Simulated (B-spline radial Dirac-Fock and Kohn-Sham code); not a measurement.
# Successive ionisation energies of actinium: Dirac-Fock against NIST

Method: multi-electron Dirac-Fock with separately optimised hole states, Breit and Lamb-shift corrections added in first order. Computed with a radial atomic solver. Each value is the difference of the configuration-average energies of two neighbouring ions in their tabulated ground configurations. The model has no electron correlation. NIST's values refer to the lowest levels; many for high charge states are themselves semi-empirical or theoretical. Where a p, d or f shell is open in either ion the computed value averages over both j values and all terms, while the table refers to the lowest levels; that difference holds spin-orbit splitting (largest in heavy or highly charged ions), term energies where several electrons share open shells, and correlation, and it can reach 10 % or more.

```
  ion      configuration  computed (eV)  NIST (eV)            kind  NIST − computed (eV)
Ac⁵²⁺           [Kr] 4d1         2948.8   2980 ± 4     theoretical                +31.21
Ac⁵³⁺  [Ar] 3d10 4s2 4p6         3349.0   3264 ± 5     theoretical                -85.01
Ac⁵⁴⁺  [Ar] 3d10 4s2 4p5         3421.4   3334 ± 5     theoretical                -87.41
Ac⁵⁵⁺  [Ar] 3d10 4s2 4p4         3494.3   3409 ± 5     theoretical                -85.29
Ac⁵⁶⁺  [Ar] 3d10 4s2 4p3         3567.6   3479 ± 5     theoretical                -88.65
Ac⁵⁷⁺  [Ar] 3d10 4s2 4p2         3641.5   3811 ± 6     theoretical               +169.53
Ac⁵⁸⁺  [Ar] 3d10 4s2 4p1         3715.8   3893 ± 6     theoretical               +177.23
Ac⁵⁹⁺      [Ar] 3d10 4s2         4093.5   4093 ± 7     theoretical                 -0.49
Ac⁶⁰⁺      [Ar] 3d10 4s1         4174.3   4175 ± 4  semi-empirical                 +0.75
Ac⁶¹⁺          [Ar] 3d10         6831.7  6767 ± 12     theoretical                -64.72
Ac⁶²⁺           [Ar] 3d9         6996.9  6923 ± 15     theoretical                -73.90
Ac⁶³⁺           [Ar] 3d8         7163.7  7088 ± 19     theoretical                -75.69
Ac⁶⁴⁺           [Ar] 3d7         7332.1  7265 ± 24     theoretical                -67.06
```

Question: Where in this range is the largest relative jump, and why?

Answer: From Ac⁶⁰⁺ (4174.3 eV) to Ac⁶¹⁺ (6831.7 eV), a factor of 1.64. The configuration goes from [Ar] 3d10 4s1 to [Ar] 3d10, so the next electron comes out of a deeper subshell.
